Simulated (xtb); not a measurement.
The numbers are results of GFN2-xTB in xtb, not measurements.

```
xtb start.xyz --ohess tight --gfn 2 --chrg 0 --uhf 0 --iterations 400

# start.xyz
4

O     -0.995521    -0.224089     0.397802
Ge     0.422849     0.804799     0.010868
Cl     2.222246    -0.392928    -0.073017
H     -1.649573    -0.187781    -0.335653
```

Output:

```
[...]
          :  restarted?                      false          :
          :  GBSA solvation                  false          :
          :  PC potential                    false          :
          :  electronic temp.          300.0000000     K    :
          :  accuracy                    1.0000000          :
          :  -> integral cutoff          0.2500000E+02      :
          :  -> integral neglect         0.1000000E-07      :
          :  -> SCF convergence          0.1000000E-05 Eh   :
          :  -> wf. convergence          0.1000000E-03 e    :
          :  Broyden damping             0.4000000          :
          :  net charge                          0          :
          :  unpaired electrons                  0          :
          ...................................................

 iter      E             dE          RMSdq      gap      omega  full diag
   1    -11.1951373 -0.111951E+02  0.280E-05    4.25       0.0  T
   2    -11.1951373 -0.193623E-12  0.204E-05    4.25    2447.0  T
   3    -11.1951373 -0.177636E-12  0.132E-05    4.25    3793.4  T

   *** convergence criteria satisfied after 3 iterations ***

         #    Occupation            Energy/Eh            Energy/eV
      -------------------------------------------------------------
         1        2.0000           -1.0311339             -28.0586
       ...           ...                  ...                  ...
         3        2.0000           -0.6414091             -17.4536
         4        2.0000           -0.5433493             -14.7853
         5        2.0000           -0.4759744             -12.9519
         6        2.0000           -0.4759436             -12.9511
         7        2.0000           -0.4221857             -11.4883
         8        2.0000           -0.4172233             -11.3532
         9        2.0000           -0.4076717             -11.0933 (HOMO)
        10                         -0.2515655              -6.8454 (LUMO)
        11                         -0.1494881              -4.0678
        12                         -0.1209726              -3.2918
        13                          0.0218199               0.5937
        14                          0.0362317               0.9859
       ...                                ...                  ...
        23                          0.8295729              22.5738
      -------------------------------------------------------------
                  HL-Gap            0.1561062 Eh            4.2479 eV
             Fermi-level           -0.3296186 Eh           -8.9694 eV


         :::::::::::::::::::::::::::::::::::::::::::::::::::::
         ::                     SUMMARY                     ::
         :::::::::::::::::::::::::::::::::::::::::::::::::::::
         :: total energy             -11.172128202958 Eh    ::
         :: gradient norm              0.000064261829 Eh/a0 ::
         :: HOMO-LUMO gap              4.247865549273 eV    ::
         ::.................................................::
         :: SCC energy               -11.195137301751 Eh    ::
         :: -> isotropic ES            0.010462172227 Eh    ::
         :: -> anisotropic ES          0.000885772651 Eh    ::
         :: -> anisotropic XC         -0.001178450652 Eh    ::
         :: -> dispersion             -0.002019511942 Eh    ::
         :: repulsion energy           0.023009098793 Eh    ::
         :: add. restraining           0.000000000000 Eh    ::
         :: total charge              -0.000000000000 e     ::
         :::::::::::::::::::::::::::::::::::::::::::::::::::::

           -------------------------------------------------
          |                Numerical Hessian                |
           -------------------------------------------------
step length          :   0.00500
SCC accuracy         :   0.30000
Hessian scale factor :   1.00000
frozen atoms in %    :   0.00000    0
RMS gradient         :   0.00006
estimated CPU  time      0.00 min
estimated wall time      0.00 min

writing file <hessian>.

 projected vibrational frequencies (cm⁻¹)
eigval :       -0.00    -0.00    -0.00     0.00     0.00     0.00
eigval :      197.26   341.91   373.27   507.15   560.33  3672.37
           -------------------------------------------------
          |                Property Printout                |
           -------------------------------------------------

    * Orbital Energies and Occupations

         #    Occupation            Energy/Eh            Energy/eV
      -------------------------------------------------------------
         1        2.0000           -1.0311339             -28.0586
         2        2.0000           -0.6926104             -18.8469
         3        2.0000           -0.6414091             -17.4536
         4        2.0000           -0.5433493             -14.7853
         5        2.0000           -0.4759744             -12.9519
         6        2.0000           -0.4759436             -12.9511
         7        2.0000           -0.4221857             -11.4883
         8        2.0000           -0.4172232             -11.3532
         9        2.0000           -0.4076717             -11.0933 (HOMO)
        10                         -0.2515655              -6.8454 (LUMO)
        11                         -0.1494881              -4.0678
        12                         -0.1209726              -3.2918
        13                          0.0218199               0.5937
        14                          0.0362317               0.9859
        15                          0.0418294               1.1382
        16                          0.0443333               1.2064
        17                          0.0482468               1.3129
        18                          0.0558544               1.5199
        19                          0.0639204               1.7394
        20                          0.1010098               2.7486
       ...                                ...                  ...
        23                          0.8295728              22.5738
      -------------------------------------------------------------
                  HL-Gap            0.1561062 Eh            4.2479 eV
             Fermi-level           -0.3296186 Eh           -8.9694 eV

     #   Z          covCN         q      C6AA      α(0)
Molecule has the following symmetry elements: (sigma)
It seems to be the Cs point group
     1   8 O        1.584    -0.488    22.669     6.425
     2  32 Ge       1.593     0.397   247.779    32.957
     3  17 Cl       0.814    -0.216   105.875    15.741
     4   1 H        0.806     0.307     0.701     1.315

 Mol. C6AA /au·bohr⁶  :        972.727272
 Mol. C8AA /au·bohr⁸  :      57074.006944
 Mol. α(0) /au        :         56.437850

Wiberg/Mayer (AO) data.
largest (>0.10) Wiberg bond orders for each atom

 ---------------------------------------------------------------------------
     #   Z sym  total        # sym  WBO       # sym  WBO       # sym  WBO
 ---------------------------------------------------------------------------
     1   8 O    2.222 --     2 Ge   1.322     4 H    0.875
     2  32 Ge   2.649 --     1 O    1.322     3 Cl   1.305
     3  17 Cl   1.338 --     2 Ge   1.305
     4   1 H    0.906 --     1 O    0.875
 ---------------------------------------------------------------------------

Topologies differ in total number of bonds
Writing topology from bond orders to xtbtopo.mol

molecular dipole:
                 x           y           z       tot (Debye)
 q only:       -0.782       1.082      -0.067
   full:       -1.170       1.153      -0.073       4.178
molecular quadrupole (traceless):
                xx          xy          yy          xz          yz          zz
 q only:       -1.356       1.821       1.377      -0.112      -0.080      -0.021
  q+dip:       -2.470       1.433       2.074      -0.092      -0.097       0.396
   full:       -2.988       1.809       0.363      -0.121       0.142       2.625

           -------------------------------------------------
          |                Geometry Summary                 |
           -------------------------------------------------

      molecular mass/u    :      125.0878334
   center of mass at/Å    :        0.7436510       0.3722680      -0.0205716
  moments of inertia/u·Å² :        0.4073911E+02   0.1302370E+03   0.1709761E+03
rotational constants/cm⁻¹ :        0.4137948E+00   0.1294381E+00   0.9859644E-01

 * 3 selected distances

     #   Z          #   Z                                           value/Å
     1   8 O        2  32 Ge                                      1.7812934
     2  32 Ge       3  17 Cl                                      2.1502163 (max)
     1   8 O        4   1 H                                       0.9533525 (min)

 * 3 distinct bonds (by element types)

   Z      Z             #   av. dist./Å        max./Å        min./Å
   1 H    8 O           1     0.9533525     0.9533525     0.9533525
   8 O   32 Ge          1     1.7812934     1.7812934     1.7812934
  17 Cl  32 Ge          1     2.1502163     2.1502163     2.1502163

           -------------------------------------------------
          |               Frequency Printout                |
           -------------------------------------------------
 projected vibrational frequencies (cm⁻¹)
eigval :       -0.00    -0.00    -0.00     0.00     0.00     0.00
eigval :      197.26   341.91   373.27   507.15   560.33  3672.37
 reduced masses (amu)
   1: 26.82   2: 30.97   3: 50.74   4: 66.58   5: 54.84   6: 36.34   7: 26.88   8: 46.11
   9:  2.52  10: 23.32  11:  8.25  12:  1.89
 IR intensities (km·mol⁻¹)
   1:  1.30   2:  2.90   3:  1.96   4:  3.30   5:  0.30   6:  1.83   7:  0.66   8: 85.94
   9:119.54  10:205.35  11: 41.01  12: 16.90
 Raman intensities (Ä⁴*amu⁻¹)
   1:  0.00   2:  0.00   3:  0.00   4:  0.00   5:  0.00   6:  0.00   7:  0.00   8:  0.00
   9:  0.00  10:  0.00  11:  0.00  12:  0.00
 output can be read by thermo (or use thermo option).
 writing <g98.out> molden fake output.
 recommended (thermochemical) frequency scaling factor: 1.0
           -------------------------------------------------
          |             Thermodynamic Functions             |
           -------------------------------------------------

cs  symmetry found (for desy threshold:  0.10E+00) used in thermo

          ...................................................
          :                      SETUP                      :
          :.................................................:
          :  # frequencies                           6      :
          :  # imaginary freq.                       0      :
          :  linear?                             false      :
          :  only rotor calc.                    false      :
          :  symmetry                               cs      :
          :  rotational number                       1      :
          :  scaling factor                  1.0000000      :
          :  rotor cutoff                   50.0000000 cm⁻¹ :
          :  imag. cutoff                  -20.0000000 cm⁻¹ :
          :.................................................:

    mode    ω/cm⁻¹     T·S(HO)/kcal·mol⁻¹    T·S(FR)/kcal·mol⁻¹   T·S(vib)
   ------------------------------------------------------------------------
       1    197.26    -0.64357 ( 99.59%)    -0.64974 (  0.41%)    -0.64360
   ------------------------------------------------------------------------

   temp. (K)  partition function   enthalpy   heat capacity  entropy
                                   cal/mol     cal/K/mol   cal/K/mol   J/K/mol
 298.15  VIB   2.83                 1050.286      7.310      5.592
         ROT  0.728E+05              888.752      2.981     25.228
         INT  0.206E+06             1939.038     10.291     30.821
         TR   0.135E+28             1481.254      4.968     40.367
         TOT                        3420.2919    15.2590    71.1874   297.8482

       T/K    H(0)-H(T)+PV         H(T)/Eh          T*S/Eh         G(T)/Eh
   ------------------------------------------------------------------------
    298.15    0.545058E-02    0.183274E-01    0.338234E-01   -0.154960E-01
   ------------------------------------------------------------------------

         :::::::::::::::::::::::::::::::::::::::::::::::::::::
         ::                  THERMODYNAMIC                  ::
         :::::::::::::::::::::::::::::::::::::::::::::::::::::
         :: total free energy         -11.187624232938 Eh   ::
         ::.................................................::
         :: total energy              -11.172128202958 Eh   ::
         :: zero point energy           0.012876833846 Eh   ::
         :: G(RRHO) w/o ZPVE           -0.028372863826 Eh   ::
         :: G(RRHO) contrib.           -0.015496029979 Eh   ::
         :::::::::::::::::::::::::::::::::::::::::::::::::::::

optimized geometry written to: xtbopt.xyz

           -------------------------------------------------
          | TOTAL ENERGY              -11.172128202958 Eh   |
          | TOTAL ENTHALPY            -11.153800787078 Eh   |
          | TOTAL FREE ENERGY         -11.187624232938 Eh   |
          | GRADIENT NORM               0.000064260319 Eh/α |
          | HOMO-LUMO GAP               4.247864761228 eV   |
           -------------------------------------------------

------------------------------------------------------------------------
```

Cost: about 0.09 core-seconds (a rough figure).
